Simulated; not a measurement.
The input:
Input:
```yaml
crystal:
  periodic: [false, false, false]
  atoms:
    - {symbol: B, position_ang: [-0.00000000, -0.00000000, -0.70244061]}
    - {symbol: B, position_ang: [0.00000000, 0.00000000, 0.70244061]}
basis:
  gaussian:
    orbitals: def2-SV_P_.json
hamiltonian:
  xc: {name: SVWN5}
magnetization: {spin_polarized: false, initial_magnetization: 4}
```
The basis file holds def2-SV(P) in the JSON format of the Basis Set Exchange. The run is a restricted open-shell quintet, an excited state of B2, whose ground state is a triplet.

Task: Estimate the total energy that SVWN5/def2-SV(P) returns for this input.

Result: -48.7866 Eh
